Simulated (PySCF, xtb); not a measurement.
One start, two levels: SiHF, start shape: bent 120.

```xyz
3

Si    -0.1607    -0.2782    -0.3996
H     -0.0090     1.0670    -0.7344
F      0.1696    -0.7889     1.1339
```
Charge 0, spin multiplicity 1.

With GFN2-xTB as run in xtb 6.7.1 the first stationary point (minimum) lies 43.2 kJ/mol below the start; the intended bonds are there, in a shape that is bent, 93°; point group Cs.

Problem. What does B3LYP-D3(BJ)/def2-SVP, restricted, density fitting as run in PySCF give from the same start?

Solution. The same connectivity: the first stationary point (minimum) lies 64.5 kJ/mol below the start; the intended bonds are there, in a shape that is bent, 97°; point group Cs.
Bonds (Å): Si1–H2 1.549, Si1–F3 1.640; angles (°): H2–Si1–F3 97.0.  Bonds are judged by distance (1.2 times the sum of covalent radii, 1.32 for bridging hydrogen, 1.5 where pieces are held stiffly; atoms across a flat four-ring of two O, N, S or halogen bridges, and doubly bridged s-block atoms, are not joined).
